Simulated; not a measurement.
Reactions of CH4OSSi (`O=C([SiH3])S`).

Isolated molecules relaxed with PBE0-D4/def2-TZVP; ΔE leaves out vibrations. CCSD(T)/CBS adds triple-zeta CCSD(T) − MP2 to the extrapolated MP2 energy (def2 sets, frozen cores). This one scheme is used for every species. Functionals use def2-TZVPP. B3LYP here is the variant with VWN-RPA as its local correlation; programs differ in this. For As, Se outer-core shells are correlated without core-valence functions, which leaves a few kJ/mol of doubt a bond. Scalar relativity is left out up to krypton. One conformer a species, not always the lowest.

```csv
reaction,r2SCAN-D4 (kJ/mol),PBE0-D4 (kJ/mol),B3LYP-D4 (kJ/mol),ωB97X-V (kJ/mol)
`O=C([SiH3])S` + `NC[SeH]` → `[SiH3]C[SeH]` + `NC(=O)S`,-104,-105,-98,-105
`O=C([SiH3])S` + H₂Se → `O=C([SiH3])[SeH]` + H₂S,3,4,1,6
`O=C([SiH3])S` + `[AsH3]` → `O=C([SiH3])[AsH2]` + H₂S,33,30,27,28
`O=C([SiH3])S` + `C=[CH][Al]([F])[F]` → `C=C[SiH2]C(=O)S` + `[F][AlH][F]`,7,6,6,5
`O=C([SiH3])S` + `N[SiH3]` → `O=C(S)N[SiH3]` + SiH₄,-38,-39,-36,-42
```

(1) Give the CCSD(T)/CBS values in the same order. (An estimate is asked.)

Largest T1 diagnostic: 0.017, for `O=C([SiH3])S`.

Results:

(1) The program gave: -98, 1, 23, 5, -33 kJ/mol.

Wall-clock times of runs on species here (3 to 12 atoms): PBE0-D4/def2-TZVPP single point (15 runs), 0.25 to 4 s each; CCSD(T)/def2-TZVPP single point (15 runs), 0.3 s to 3.1 min each. They ran on 2 to 4 threads of various AMD EPYC, Arm Neoverse and Intel Xeon processors (where recorded). Some hosts were shared, so the times are rough. The program was a development build.
